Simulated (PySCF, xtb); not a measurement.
Al(F)(OH)2(OH2) (AlFH4O3), SMILES O.[Al]([F])([OH])[OH] (of its parts, which are bonded in the computed structure), neutral, multiplicity 1. The values are those of a single conformer.

Harmonic wavenumbers (cm⁻¹) from GFN2-xTB run with xtb 6.7.1 at its own minimum, in rising order: 77, 127, 153, 200, 208, 235, 264, 284, 311, 337, 396, 404, 450, 635, 816, 932, 1418, 3541, 3556, 3835, 3847.

Question: What does PBE-D3(BJ)/def2-SVP in PySCF give at its own minimum? (An estimate is asked for; the answer gives what the named calculation found.)

Answer: 121, 163, 184, 235, 243, 272, 293, 396, 435, 587, 618, 630, 675, 802, 893, 918, 1545, 3363, 3700, 3822, 3840. Paired by order, the mean absolute difference is 102 cm⁻¹ and the zero-point energies are 31.5 and 33.9 kcal/mol.
